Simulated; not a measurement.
Trial structure: SiH(Me)3 (intended: bonds 9 C–H, 3 C–Si, 1 H–Si), all coordinates scaled by 1.25.

```xyz
14

Si     0.0761     0.2811     0.5820
C     -1.1650     1.7303    -0.8395
C      2.2120    -0.1385    -0.3788
C     -1.0961    -1.7727     0.8436
H      0.2920     1.0778     2.2311
H     -1.3504     1.1851    -2.0698
H     -2.3915     1.9964    -0.3226
H     -0.5284     2.9168    -1.0110
H      2.9529    -0.9611     0.4066
H      2.1045    -0.7266    -1.5984
H      2.9141     1.0118    -0.5414
H     -1.2797    -2.3985    -0.3479
H     -2.3212    -1.5746     1.3932
H     -0.4194    -2.6271     1.6527
```
Charge 0, spin multiplicity 3 (a triplet; the molecule's ground state is a closed-shell singlet).

The numbers are results of PBE0/def2-TZVP, unrestricted, not measurements.

Convergence was not reached. Cause: geometry relaxation did not converge after 150 steps: max|allowed force component| = 5.11e-3 eV/Å (threshold 4.0e-3). Raise `relax.max_steps` over both its present limit and 150, loosen `relax.f_tol`, or start from a geometry closer to equilibrium. On this triplet surface the molecule did not stay whole: one Si–C bond broke, and at the last step a methyl radical was still drifting beside the remaining SiH(Me)2 radical.

It made 150 energy evaluations.

Keys are those of the program.
